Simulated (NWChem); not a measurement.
C2H2F2O2; SMILES C1OC(O1)(F)F

```xyz
8

F      0.0000    -1.0747    -1.1625
C      0.0000     0.0000    -0.3624
F      0.0000     1.0747    -1.1625
O     -1.0275     0.0000     0.5742
C      0.0000     0.0000     1.5783
O      1.0275     0.0000     0.5742
H      0.0000    -0.9106     2.1845
H      0.0000     0.9106     2.1845
```
Atoms are numbered in this order, from 1.

Structure relaxed at the B3LYP/6-31G* (spherical d) level.

Task: Give the principal values of the shielding tensors (ppm) of F1, C2, O4, C5 from LDA (Slater exchange, VWN5)/pcSseg-1, GIAO (NWChem), with their diamagnetic and paramagnetic parts as GIAO splits them.

Result: 
| atom | σ11 | σ22 | σ33 | isotropic | diamagnetic | paramagnetic |
|---|---|---|---|---|---|---|
| F1 | 135.9 | 161.8 | 308.4 | 202.0 | 475.2 | -273.1 |
| C2 | 25.2 | 27.4 | 65.3 | 39.3 | 244.3 | -205.0 |
| O4 | 113.3 | 115.1 | 308.3 | 178.9 | 393.7 | -214.8 |
| C5 | 46.2 | 86.2 | 103.6 | 78.7 | 246.3 | -167.6 |
